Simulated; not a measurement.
Fm5+, configuration [Rn] 5f9 (the NIST ground configuration). Method: Dirac Kohn-Sham, PBE, spin-unpolarised, spherical densities, point nucleus; open shells are shared between the two j in proportion to 2j + 1; computed with a radial shooting solver on a logarithmic mesh with Libxc functionals.

Radial electron density D(r) = 4 pi r^2 rho(r):

r (bohr),D(r) (e/bohr)
0.002608,100.5
0.003037,113.5
0.003535,126.4
0.004083,137.9
0.004753,148.6
0.005533,157.0
0.006441,162.3
0.007439,163.9
0.00866,161.9
0.01008,156.8
0.01174,150.1
0.01355,144.3
0.01578,141.3
0.01837,144.0
0.02139,153.4
0.0247,167.3
0.02875,183.4
0.03347,195.1
0.03897,197.1
0.045,188.8
0.05239,174.0
0.06099,162.4
0.071,163.3
0.082,176.2
0.09546,192.0
0.1111,194.2
0.1294,175.2
0.1494,147.3
0.1739,128.2
0.2025,131.0
0.2357,144.0
0.2722,144.1
0.3169,121.2
0.369,87.01
0.4295,61.83
0.4961,52.96
0.5775,51.34
0.6723,47.36
0.7827,38.83
0.9039,29.98
1.052,22.52
1.225,16.81
1.426,11.77
1.647,7.442
1.917,3.843
2.232,1.602
2.599,0.5237
3.001,0.1399
3.494,0.02503
4.067,0.003032
4.735,0.0002347

D(r) has 4 maxima, at r = 0.00738, 0.0371, 0.105, 0.253 bohr, and minima at 0.0159, 0.0650, 0.184 bohr, inside which lie 2.11, 10.73, 30.33 electrons.

Cost: the run behind this took 0.25 s of wall time on one thread (processor not recorded).
